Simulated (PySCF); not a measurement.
Several orderings of computed values.

All species are isolated and taken at one optimised geometry, non-relativistic unless stated; the electronic structure was computed with PySCF and density fitting.

The conformers computed, where there is a choice (atom-mapped SMILES and torsion angles):
- `[SiH3:1][CH2:2][c:3]1[cH:4][cH:5][cH:6][c:7]([SH:8])[cH:9]1`: Si1–C2–C3–C4 -90°, H–S8–C7–C6 0°
- `[CH3:1][C:2]([CH3:3])([CH3:4])[n:5]1[cH:6][cH:7][n:8]([C:9]([CH3:10])([CH3:11])[CH3:12])[c:13]1=[Se:14]`: C1–C2–N5–C6 119°, C7–N8–C9–C10 0°
- `[CH:1]#[C:2][C:3]#[C:4][CH2:5][CH2:6][CH3:7]`: C4–C5–C6–C7 -63°
- `[CH3:1][S:2][SiH2:3][c:4]1[cH:5][cH:6][cH:7][cH:8][cH:9]1`: C1–S2–Si3–C4 178°, S2–Si3–C4–C5 1°
- `[CH3:1][O:2][B:3]([BH:4][NH2:5])[O:6][CH3:7]`: C1–O2–B3–B4 179°, O2–B3–B4–N5 -1°, O2–B3–O6–C7 180°, H–N5–B4–B3 0°, H–N5–B4–B3 180°
- `[NH2:1][B:2]([NH2:3])[CH2:4][OH:5]`: N1–B2–C4–O5 -163°, H–N1–B2–N3 4°, H–N1–B2–N3 -177°, H–N3–B2–N1 -173°, H–N3–B2–N1 -3°, H–O5–C4–B2 58°
- `[CH2:1]=[CH:2][c:3]1[cH:4][pH:5][c:6]([CH3:7])[c:8]1[CH3:9]`: C1–C2–C3–C4 -28°

**Question.** Rank by electronic spatial extent ⟨r²⟩ about the centre of nuclear charge, lowest first (PBE0/def2-SVPD at PBE0-D3(BJ)/def2-SVP geometries).
A. `CC(C)(C)n1ccn(C(C)(C)C)c1=[Se]`
B. `CS[SiH2]c1ccccc1`
C. `C#CC#CCCC`
D. `[SiH3]Cc1cccc(S)c1`

**Answer.** C (1191 bohr²), D (2130 bohr²), B (2203 bohr²), A (3685 bohr²).

**Question.** By how much do the two ends of that ranking differ?

**Answer.** By 2494 bohr², between `CC(C)(C)n1ccn(C(C)(C)C)c1=[Se]` and `C#CC#CCCC`.

**Question.** Rank by HOMO energy, highest first (PBE0/def2-SVPD at PBE0-D3(BJ)/def2-SVP geometries).
A. `C#CC#CCCC`
B. `CS[SiH2]c1ccccc1`
C. `[SiH3]Cc1cccc(S)c1`
D. `CC(C)(C)n1ccn(C(C)(C)C)c1=[Se]`

**Answer.** D (-5.17 eV), C (-6.36 eV), B (-6.85 eV), A (-7.10 eV).

**Question.** Rank by static isotropic polarisability, lowest first (PBE0/def2-SVPD at PBE0-D3(BJ)/def2-SVP geometries).
A. `[SiH3]CC1=CC=CC(S)=C1`
B. `C(C#CCCC)#C`
C. `CS[SiH2]c1ccccc1`
D. `CC(C)(C)n1ccn(C(C)(C)C)c1=[Se]`

**Answer.** B (90.6 au), C (130.7 au), A (134.0 au), D (177.3 au).

**Question.** By how much do the two ends of that ranking differ?

**Answer.** By 86.7 au, between `CC(C)(C)n1ccn(C(C)(C)C)c1=[Se]` and `C#CC#CCCC`.

**Question.** Rank by dipole moment, highest first (PBE0/def2-SVPD at PBE0-D3(BJ)/def2-SVP geometries).
A. `C#CC#CCCC`
B. `[SiH3]Cc1cccc(S)c1`
C. `CC(C)(C)n1ccn(C(C)(C)C)c1=[Se]`
D. `c1cc(ccc1)[SiH2]SC`

**Answer.** C (5.06 D), A (1.37 D), B (1.20 D), D (0.77 D).

**Question.** Rank by smallest rotational constant, lowest first (PBE0-D3(BJ)/def2-SVP).
A. `[Cl+]1[GaH2-][Cl+][GaH2-]1`
B. `CC(C)(C)n1ccn(C(C)(C)C)c1=[Se]`
C. `C=Cc1c[pH]c(C)c1C`
D. `C#CC#CCCC`
E. `[SiH3]Cc1cccc(S)c1`
F. `NB(N)CO`
G. `COB(BN)OC`

**Answer.** B (0.318 GHz), E (0.527 GHz), C (0.749 GHz), A (0.828 GHz), D (0.961 GHz), G (1.237 GHz), F (2.585 GHz).

**Question.** By how much do the two ends of that ranking differ?

**Answer.** By 2.267 GHz, between `NB(N)CO` and `CC(C)(C)n1ccn(C(C)(C)C)c1=[Se]`.

**Question.** Rank by HOMO–LUMO gap, lowest first (PBE0/def2-SVPD at PBE0-D3(BJ)/def2-SVP geometries).
A. `C#CC#CCCC`
B. `[SiH3]Cc1cccc(S)c1`
C. `[Se]=c1n(C(C)(C)C)ccn1C(C)(C)C`
D. `CS[SiH2]c1ccccc1`

**Answer.** C (5.23 eV), B (5.85 eV), D (6.08 eV), A (6.53 eV).

Wall times: PBE0-D3(BJ)/def2-SVP geometry optimisation (7 runs, 8 to 34 atoms), 20 s to 18 min each; TDDFT PBE0/def2-SVPD (4 runs, 15 to 34 atoms), 1.7 to 9.7 min each. They ran on one thread of various Arm Neoverse processors (where recorded). The times give a sense of scale, and aren't a controlled comparison. Some hosts were shared with other jobs.
